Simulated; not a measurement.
Te XXXII, 21 electrons, occupied as [Ar] 3d2 4d1 (not the ground configuration). Method: scalar-relativistic Kohn-Sham, r2SCAN, spin-unpolarised, spherical densities, finite nucleus; meta-GGA in the generalised Kohn-Sham scheme; Fermi nuclear charge, rms radius 4.7423 fm; computed with a radial shooting solver on a logarithmic mesh with Libxc functionals.

Local quantities along the radius. ELF = 1/(1 + alpha^2) is the electron localisation function; alpha = (tau - tau_W)/tau_unif compares the Pauli kinetic energy density with that of the uniform gas; 4 pi r^2 rho is in e/bohr; r v_xc is r times the local exchange-correlation potential (hartree bohr, multiplicative part alone). tau is taken from the large components.

| r (bohr) | ELF | alpha | 4 pi r^2 rho | r v_xc |
|---|---|---|---|---|
| 0.001227 | 0.999 | 0.02374 | 2.592 | -0.1133 |
| 0.001384 | 0.999 | 0.02385 | 3.184 | -0.1207 |
| 0.00156 | 0.999 | 0.02407 | 3.903 | -0.1291 |
| 0.001759 | 0.999 | 0.02442 | 4.774 | -0.1386 |
| 0.001983 | 0.999 | 0.02491 | 5.823 | -0.1493 |
| 0.002236 | 0.999 | 0.02556 | 7.082 | -0.1613 |
| 0.002521 | 0.999 | 0.02639 | 8.583 | -0.1747 |
| 0.002842 | 0.999 | 0.02745 | 10.36 | -0.1894 |
| 0.003205 | 0.999 | 0.02878 | 12.46 | -0.2057 |
| 0.003613 | 0.999 | 0.03042 | 14.91 | -0.2235 |
| 0.004074 | 0.999 | 0.03244 | 17.74 | -0.2429 |
| 0.004593 | 0.999 | 0.03496 | 20.99 | -0.2641 |
| 0.005179 | 0.999 | 0.03809 | 24.66 | -0.2868 |
| 0.005839 | 0.998 | 0.04200 | 28.74 | -0.3113 |
| 0.006584 | 0.998 | 0.04694 | 33.22 | -0.3373 |
| 0.007423 | 0.997 | 0.05325 | 38.02 | -0.3650 |
| 0.00837 | 0.996 | 0.06141 | 43.04 | -0.3941 |
| 0.009437 | 0.995 | 0.07210 | 48.14 | -0.4245 |
| 0.01064 | 0.993 | 0.08634 | 53.12 | -0.4562 |
| 0.012 | 0.989 | 0.1056 | 57.74 | -0.4891 |
| 0.01353 | 0.983 | 0.1323 | 61.74 | -0.5230 |
| 0.01525 | 0.972 | 0.1697 | 64.86 | -0.5583 |
| 0.0172 | 0.953 | 0.2230 | 66.85 | -0.5945 |
| 0.01939 | 0.917 | 0.3000 | 67.58 | -0.6297 |
| 0.02186 | 0.855 | 0.4112 | 67.04 | -0.6564 |
| 0.02465 | 0.756 | 0.5687 | 65.41 | -0.6577 |
| 0.02779 | 0.621 | 0.7810 | 63.12 | -0.6203 |
| 0.03133 | 0.482 | 1.037 | 60.78 | -0.5761 |
| 0.03533 | 0.377 | 1.287 | 59.15 | -0.5823 |
| 0.03983 | 0.327 | 1.436 | 59.00 | -0.6409 |
| 0.04491 | 0.335 | 1.409 | 60.87 | -0.7090 |
| 0.05063 | 0.400 | 1.224 | 64.90 | -0.7284 |
| 0.05709 | 0.510 | 0.9795 | 70.59 | -0.8369 |
| 0.06437 | 0.632 | 0.7624 | 76.78 | -0.9331 |
| 0.07258 | 0.729 | 0.6092 | 81.77 | -0.9927 |
| 0.08183 | 0.786 | 0.5222 | 83.79 | -1.023 |
| 0.09226 | 0.801 | 0.4986 | 81.52 | -1.051 |
| 0.104 | 0.768 | 0.5503 | 74.70 | -1.077 |
| 0.1173 | 0.659 | 0.7201 | 64.49 | -1.032 |
| 0.1322 | 0.458 | 1.087 | 53.28 | -0.8430 |
| 0.1491 | 0.266 | 1.659 | 43.96 | -0.7948 |
| 0.1681 | 0.193 | 2.043 | 38.79 | -0.8748 |
| 0.1895 | 0.244 | 1.761 | 38.25 | -0.7730 |
| 0.2137 | 0.424 | 1.165 | 40.79 | -1.092 |
| 0.241 | 0.642 | 0.7472 | 43.35 | -1.249 |
| 0.2717 | 0.769 | 0.5488 | 42.97 | -1.222 |
| 0.3063 | 0.807 | 0.4897 | 38.33 | -1.238 |
| 0.3454 | 0.772 | 0.5427 | 30.28 | -1.200 |
| 0.3894 | 0.632 | 0.7624 | 21.15 | -1.033 |
| 0.4391 | 0.356 | 1.346 | 13.26 | -0.5603 |
| 0.495 | 0.128 | 2.609 | 7.820 | -0.4886 |
| 0.5582 | 0.050 | 4.344 | 4.662 | -0.5446 |
| 0.6293 | 0.032 | 5.468 | 2.925 | -0.5080 |
| 0.7096 | 0.027 | 6.000 | 1.837 | -0.4606 |
| 0.8 | 0.019 | 7.104 | 1.048 | -0.3974 |
| 0.902 | 0.010 | 9.990 | 0.5035 | -0.3200 |
| 1.017 | 0.003 | 16.94 | 0.1936 | -0.2383 |
| 1.147 | 0.001 | 34.75 | 0.05754 | -0.1601 |
| 1.293 | 0.000 | 87.08 | 0.01280 | -0.09347 |
| 1.458 | 0.000 | 271.4 | 0.002060 | -0.04574 |
| 1.644 | 0.000 | 1077 | 0.0002310 | -0.01816 |

On this mesh the ELF has minima near r = 0.040, 0.17 bohr, which separate the shells, and maxima near 0.092 (0.80), 0.31 (0.81).

Self-consistent cycle (total energy in hartree, residual of the potential): 1: -6066.695609, 6e+01; 2: -6082.256686, 4e+01; 3: -6094.646709, 5e-01; 4: -6094.671740, 2e-01; 5: -6094.679558, 5e-03; 6: -6094.679554, 2e-03; 7: -6094.679573, 3e-05; 8: -6094.679573, 1e-05; 9: -6094.679573, 7e-06; 10: -6094.679573, 2e-06.

Run time: the calculation behind this took 0.08 s of wall time on one thread of Intel Xeon Platinum 8375C. The host was shared with other jobs.
